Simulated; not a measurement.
Reactions of C₂H₇MgNO, SMILES `C[N](C)[Mg][OH]`.

Computed with an electronic-structure code on PBE0-D4/def2-TZVP structures; ΔE is electronic, products minus reactants. CCSD(T)/CBS is the MP2 limit (def2-TZVPP, def2-QZVPP) plus CCSD(T) − MP2 in def2-TZVPP, frozen cores. This one scheme is used for every species, atoms too. DFT in def2-TZVPP. No spin–orbit coupling; open shells (•) take unrestricted orbitals. Spin–orbit coupling would lower the free atoms: a little for C, O. Bonds to Mg are less sure, by a few kJ/mol each and by 10 to 20 or more in all where they break to atoms, as the def2 sets lack core-valence functions. One conformer a species, not always the lowest.

```tsv
reaction	ωB97M-V (eV)	HF/CBS(def2) (eV)
`C[N](C)[Mg][OH]` + H–F → `[OH][Mg][F]` + `CNC`	-1.45	-1.65
`C[N](C)[Mg][OH]` + NH₃ → `C[N](C)[Mg][NH2]` + H₂O	0.64	0.71
`C[N](C)[Mg][OH]` + H₂S → `C[N](C)[Mg][SH]` + H₂O	-0.18	-0.19
`C[N](C)[Mg][OH]` → `C[N](C)[Mg]`• + `[OH]`•	4.86	3.22
`C[N](C)[Mg][OH]` + `BN(C)C` → `C[N](C)[Mg][N](C)C` + `BO`	0.97	0.93
`C[N](C)[Mg][OH]` → 2 C• + 7 H• + Mg (atom) + N• + O•	44.14	31.30
`C[N](C)[Mg][OH]` + CH₄ → `[CH3][Mg][N](C)C` + H₂O	1.39	1.56
`C[N](C)[Mg][OH]` → `[OH][MgH]` + `C=NC`	1.50	1.20
`C[N](C)[Mg][OH]` + NH₃ → `[NH2][Mg][OH]` + `CNC`	-0.16	-0.24
`C[N](C)[Mg][OH]` + `[SiH3]N[SiH3]` → `[OH][Mg][N]([SiH3])[SiH3]` + `CNC`	-0.54	-0.61
```

**Question.** Give the CCSD(T)/CBS values in the same order. (Best estimate.)

**Answer.** Computed: -1.37, 0.63, -0.20, 4.99, 0.98, 44.37, 1.37, 1.57, -0.11, -0.59 eV.

Largest T1 diagnostic: 0.014, for `BO`.

Wall-clock times of runs on species here (2 to 19 atoms): PBE0-D4/def2-TZVPP single point (21 runs), 0.15 to 13 s each on 2 to 4 threads, plus one NVIDIA H100 GPU for one of the runs; PBE0-D4/def2-TZVP vibrational analysis (20 runs), 0.8 s to 11 min each on 2 to 4 threads. They ran on various AMD EPYC, Arm Neoverse and Intel Xeon processors (where recorded). Some hosts and some GPUs were shared, and the program was a development build.
